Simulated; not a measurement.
The gradient vanishes at this geometry of WH4.

```xyz
5

W      0.0000     0.0000     0.0000
H      1.6449    -0.0089     0.4746
H     -0.3292     1.4244    -0.8909
H     -0.9957    -0.0454     1.3919
H     -0.3199    -1.3700    -0.9754
```
Charge 0, spin multiplicity 3.

Question: Minimum or saddle, according to CCSD(T)/def2-TZVP with def2 ECPs, unrestricted, no frozen orbitals?

Answer: Minimum. Harmonic wavenumbers (cm⁻¹): 567, 567, 567, 652, 652, 1995 (the lowest ones). No other multiplicity that converged ends lower. At this point <S²> of the reference = 2.05. Frozen orbitals beyond the core potentials: 0. Spin–orbit coupling is left out, which matters for heavy atoms.
